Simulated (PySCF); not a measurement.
BrFGeH2. Atoms are numbered in the order given.

```xyz
5

Ge     0.3676     0.9018     0.0000
F     -1.1503     1.7549     0.0000
Br    -0.1023    -1.3479     0.0000
H      1.0848     1.2617     1.3033
H      1.0848     1.2617    -1.3033
```
Charge 0, spin multiplicity 1.

The structure is a stationary point at TPSSh-D3(BJ)/def2-SVP.

The numbers are results of CAM-B3LYP/def2-TZVPD run with PySCF, not measurements.

Mulliken values depend strongly on the basis, most of all with diffuse functions as here. ESP charges are fitted to the potential on shells at 1.4 to 2.0 van der Waals radii. Atomic charges (e):

```
atom  ESP fit  meta-Löwdin    IAO  Mulliken
----  -------  -----------  -----  --------
Ge1      0.28         0.89   0.96      0.63
F2      -0.24        -0.51  -0.53     -0.36
Br3     -0.12        -0.26  -0.25     -0.29
H4       0.04        -0.06  -0.09      0.01
H5       0.04        -0.06  -0.09      0.01
```
